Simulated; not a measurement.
Several settings on one geometry of Cu(CNMe)(OH) (C₂H₄CuNO) (that of the charge 0 singlet, PBE0-D4/def2-SVP). The program on 4 threads of Arm Neoverse V1 on a shared host; times are rough.

```xyz
9

Cu   -0.018    0.069   -2.163
C    -0.039    0.087   -0.359
N    -0.045    0.084    0.810
C    -0.053    0.084    2.214
H    -0.569    0.982    2.587
H     0.977    0.080    2.598
H    -0.577   -0.808    2.588
O    -0.025    0.106   -3.939
H     0.349   -0.686   -4.336
```

Totals from different functionals, basis sets or treatments of relativity can't be compared as stabilities.

B3LYP takes the VWN-RPA correlation.

The spins typed aren't always the lowest for that charge.

Give the basis size and estimate the energy, ⟨S²⟩ and time of these runs.

```json
{"run": "1", "method": "UKS B3LYP-D3(BJ)-ATM/aug-cc-pVDZ", "charge": "0", "state": "singlet", "further keys": "scf: {omitted_lower_state_checks: [starts]}; forces asked"}
{"run": "2", "method": "UKS ωB97/def2-SVP", "charge": "1", "state": "doublet", "further keys": "scf: {lower_state_search: full}"}
{"run": "3", "method": "UKS BHLYP-D3(BJ)/def2-SVP", "charge": "-1", "state": "doublet", "further keys": "nuclear_model: gaussian; forces asked"}
```


| run | functions | energy (Eh) | ⟨S²⟩ | wall time |
| --- | --- | --- | --- | --- |
| 1 | 187 | -1849.2603 | 0.00 | 10 s |
| 2 | 107 | -1848.5206 | 0.76 | 49 s |
| 3 | 107 | -1848.4702 | 0.75 | 12 s |

The highest occupied level of an anion often lies above zero with these methods, and sets without diffuse functions describe the outer electron poorly.
